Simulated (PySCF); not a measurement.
The PySCF input:
```python
from pyscf import gto, scf, cc

mol = gto.Mole()
mol.atom = '''
    P    -0.965396   -0.475135   -0.032796
    P     0.965396    0.475135    0.032796
    H    -1.490207    0.307609    0.996179
    H    -1.462384    0.389462   -1.008694
    H     1.462384   -0.389462    1.008694
    H     1.490207   -0.307609   -0.996179
'''
mol.basis = '6-31g*'
mol.charge = 0
mol.spin = 0
mol.verbose = 4
mol.build()

mf = scf.RHF(mol)
mf.kernel()

mycc = cc.CCSD(mf)
mycc.kernel()
print('E(CCSD) = %.10f' % mycc.e_tot)
```

Question: Predict the MP2 correlation energy from CCSD/6-31G* run with PySCF.

Answer: -0.2154 Eh

Question: Estimate the total energy that CCSD/6-31G* returns for this input.

Answer: -684.0003 Eh

Question: Estimate the SCF-reference HOMO energy that CCSD/6-31G* returns for this input.

Answer: -9.21 eV

Question: What is the computed SCF-reference dipole moment (CCSD/6-31G*)?

Answer: 0.00 D

Question: What nuclear repulsion energy does CCSD/6-31G* give?

Answer: 91.2375 Eh
